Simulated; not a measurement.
Species: the lawrencium ion Lr+. Configuration: [Rn] 5f14 7p2 (not the ground configuration). All-electron calculation, scalar-relativistic Kohn-Sham, exchange-only r2SCAN, spin-polarised, spherical densities, finite nucleus; open shells are filled with parallel spins first (spin-orbit coupling, left out, can overturn this in heavy ions); meta-GGA in the generalised Kohn-Sham scheme; Fermi nuclear charge, rms radius 5.95 fm (estimated from 0.836 A^(1/3) + 0.57 fm). Program: a radial shooting solver on a logarithmic mesh with Libxc functionals.

Local quantities along the radius. ELF = 1/(1 + alpha^2) is the electron localisation function; alpha = (tau - tau_W)/tau_unif compares the Pauli kinetic energy density with that of the uniform gas (summed over spins); s = |grad rho|/(2 (3 pi^2)^(1/3) rho^(4/3)) is the reduced gradient. tau is taken from the large components.

r (bohr)     ELF    alpha       s
0.0009338  1.000  0.01843  0.9821
0.001296   0.999  0.02316  0.8571
0.001785   0.999  0.03052  0.7720
0.002478   0.998  0.04347  0.7187
0.00344    0.995  0.06802  0.6974
0.004737   0.986   0.1181  0.7064
0.006576   0.946   0.2389  0.7410
0.009056   0.780   0.5316  0.7709
0.01257    0.443    1.122  0.6939
0.01745    0.346    1.373  0.4330
0.02403    0.574   0.8621  0.2835
0.03336    0.749   0.5788  0.3564
0.04595    0.604   0.8093  0.4732
0.06378    0.348    1.369  0.3344
0.08854    0.603   0.8112  0.2061
0.1219     0.652   0.7309  0.3873
0.1693     0.323    1.446  0.3070
0.2331     0.643   0.7446  0.1931
0.3236     0.604   0.8090  0.4824
0.4492     0.303    1.517  0.3357
0.6186     0.642   0.7465  0.2898
0.8588     0.504   0.9921  0.4652
1.183      0.492    1.015  0.5317
1.642      0.497    1.007  0.8689
2.279      0.114    2.783   1.624
3.138      0.129    2.604  0.7478
4.357      0.674   0.6953  0.9275
6          0.504   0.9920   2.405
8.329      0.064    3.833   7.775
11.56      0.001    43.27   38.23

On this mesh the ELF has minima near r = 0.017, 0.064, 0.17, 0.45, 1.0, 2.7 bohr, which separate the shells, and maxima near 0.033 (0.75), 0.10 (0.70), 0.28 (0.71), 0.62 (0.64), 1.4 (0.53), 4.4 (0.67).

Self-consistent cycle (total energy in hartree, residual of the potential): 1: -37472.15875, 2e+01; 2: -37486.86875, 9e+00; 3: -37489.24010, 2e+00; 4: -37489.26023, 3e-01; 5: -37489.33238, 4e-01; 6: -37489.38688, 3e-02; 7: -37489.38924, 9e-04; 8: -37489.38927, 9e-04; 9: -37489.38928, 6e-04; 10: -37489.38928, 1e-04; 11: -37489.38928, 2e-05; 12: -37489.38928, 2e-06.

Timing: the calculation behind this needed 0.42 s of wall time on one thread of Arm Neoverse N1. The host was shared with other jobs.
